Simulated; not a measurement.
Pu3+, 91 electrons, occupied as [Xe] 4f14 5d10 5f5 6p6 6f2 (not the ground configuration). Method: scalar-relativistic Kohn-Sham, r2SCAN, spin-polarised, spherical densities, finite nucleus; open shells are filled with parallel spins first (spin-orbit coupling, left out, can overturn this in heavy ions); meta-GGA in the generalised Kohn-Sham scheme; Fermi nuclear charge, rms radius 5.8948 fm; computed with a radial shooting solver on a logarithmic mesh with Libxc functionals.

X-ray form factor f0, the Fourier transform of the density (f0(0) = 91):

sin(theta)/lambda (1/angstrom),f0 (electrons)
0.05,89.613
0.1,86.381
0.15,82.583
0.2,78.585
0.25,74.456
0.3,70.370
0.4,62.931
0.5,56.677
0.6,51.362
0.8,42.782
1,36.337
1.25,30.180
1.5,25.217
2,18.192

Time and hardware: the run behind this took 0.47 s of wall time on one thread of Intel Xeon Platinum 8259CL. The host was shared with other jobs, which can slow a run.
